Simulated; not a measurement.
All-electron atom: Db II in [Rn] 5f14 6d2 7s2. Calculated with a radial shooting solver on a logarithmic mesh with Libxc functionals: scalar-relativistic Kohn-Sham, PBE, spin-polarised, spherical densities, finite nucleus; open shells are filled with parallel spins first (spin-orbit coupling, left out, can overturn this in heavy ions); Fermi nuclear charge, rms radius 5.96 fm (estimated from 0.836 A^(1/3) + 0.57 fm). Some entries of the table are withheld. Estimate them.

| orbital | occ. | eigenvalue (hartree) | <1/r> (bohr^-1) | r(max) (bohr) |
|---|---|---|---|---|
| 1s down | 1 | -5940.064 | 159.7 | 0.006214 |
| 1s up | 1 | -5940.064 | 159.7 | 0.006214 |
| 2s up | 1 | -1172.594 | 37.73 | 0.03880 |
| 2s down | 1 | -1172.593 | 37.73 | 0.03880 |
| 2p up | 3 | -919.1588 | 28.72 | 0.03476 |
| 2p down | 3 | -919.1576 | 28.72 | 0.03476 |
| 3s up | 1 | -308.4422 | 13.66 | 0.1112 |
| 3s down | 1 | -308.4419 | 13.66 | 0.1112 |
| 3p up | 3 | -240.0751 | 11.20 | 0.1176 |
| 3p down | 3 | -240.0749 | 11.20 | 0.1176 |
| 3d up | 5 | -192.6477 | 10.19 | 0.09689 |
| 3d down | 5 | -192.6469 | 10.19 | 0.09689 |
| 4s up | 1 | -84.80463 | 5.990 | 0.2463 |
| 4s down | 1 | -84.80365 | 5.990 | 0.2463 |
| 4p up | 3 | -62.60882 | 5.039 | 0.2703 |
| 4p down | 3 | -62.60794 | 5.039 | 0.2703 |
| 4d up | 5 | -44.53149 | 4.531 | 0.2727 |
| 4d down | 5 | -44.53042 | 4.531 | 0.2727 |
| 4f up | 7 | -26.85483 | 4.187 | 0.2316 |
| 4f down | 7 | -26.85386 | 4.187 | 0.2316 |
| 5s up | 1 | -20.56062 | 2.803 | 0.4962 |
| 5s down | 1 | -20.55820 | 2.803 | 0.4962 |
| 5p up | 3 | -13.33247 | 2.345 | 0.5605 |
| 5p down | 3 | -13.33054 | 2.345 | 0.5605 |
| 5d up | 5 | -6.98283 | 1.982 | 0.6209 |
| 5d down | 5 | -6.98101 | 1.982 | 0.6209 |
| 6s up | 1 | -3.40772 | 1.206 | 1.022 |
| 6s down | 1 | -3.39293 | 1.210 | 1.021 |
| 6p up | 3 | -1.68785 | 0.9191 | 1.250 |
| 6p down | 3 | -1.65705 | 0.9252 | 1.245 |
| 5f up | 7 | -1.18832 | (1) | 0.7218 |
| 5f down | 7 | -1.18056 | (2) | 0.7215 |
| 7s up | 1 | -0.50768 | 0.4364 | 2.530 |
| 7s down | 1 | -0.46888 | 0.4274 | 2.554 |
| 6d up | 2 | -0.40977 | 0.5612 | 1.787 |
| 6d down | 0 | -0.36620 | 0.5568 | 1.777 |

Answer. 
(1) 5f up <1/r> (bohr^-1): 1.463
(2) 5f down <1/r> (bohr^-1): 1.469

The run behind this took 0.4 s (wall time) on one thread of Intel Xeon Platinum 8488C. The host was shared, so the time is rough.
